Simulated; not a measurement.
Reactions of ClH8NOSi3, SMILES `N[Si]([SiH3])(Cl)O[SiH3]`.

Calculated with an electronic-structure code (gas phase, PBE0-D4/def2-TZVP geometries, no zero-point term in ΔE). CCSD(T)/CBS is the MP2 limit (def2-TZVPP, def2-QZVPP) plus CCSD(T) − MP2 in def2-TZVPP, frozen cores. Functionals use def2-TZVPP. B3LYP here is the variant with VWN-RPA as its local correlation; programs differ in this. def2 core potentials past Kr. For Ge, Sn outer-core shells are correlated without core-valence functions, which leaves a few kJ/mol of doubt a bond. Scalar relativity is left out up to krypton. Each species was taken in one conformer, which may not be the lowest.

```csv
reaction,B2PLYP (eV),MP2/CBS(def2) (eV),B3LYP-D4 (eV),CCSD(T)/CBS(def2) (eV)
`N[Si]([SiH3])(Cl)O[SiH3]` + `[NH2][Sn][OH]` → `N[Si](N)([SiH3])Cl` + `[OH][Sn][O][SiH3]`,0.01,-0.01,0.02,0.01
`N[Si]([SiH3])(Cl)O[SiH3]` + `NC(O)(F)F` → `N[Si](F)([SiH3])Cl` + `NC(O)(F)O[SiH3]`,-0.23,-0.25,-0.19,-0.24
`N[Si]([SiH3])(Cl)O[SiH3]` + `[OH][GeH]` → `[SiH3][O][GeH]` + `N[SiH](Cl)O[SiH3]`,-1.08,-1.09,-0.99,-1.02
`N[Si]([SiH3])(Cl)O[SiH3]` + `OC1=CC1` → `[SiH3]OC1=CC1` + `N[SiH](Cl)O[SiH3]`,-0.99,-1.01,-0.89,-0.93
```

Largest T1 diagnostic: 0.017, for `[NH2][Sn][OH]`.

Wall times of runs on species here: PBE0-D4/def2-TZVP vibrational analysis (9 runs), 14 s to 3.4 min each. They ran on 2 to 4 threads of various AMD EPYC and Arm Neoverse processors (where recorded), plus one NVIDIA H100 GPU for one of the runs. Some shared hosts and GPUs; development build.
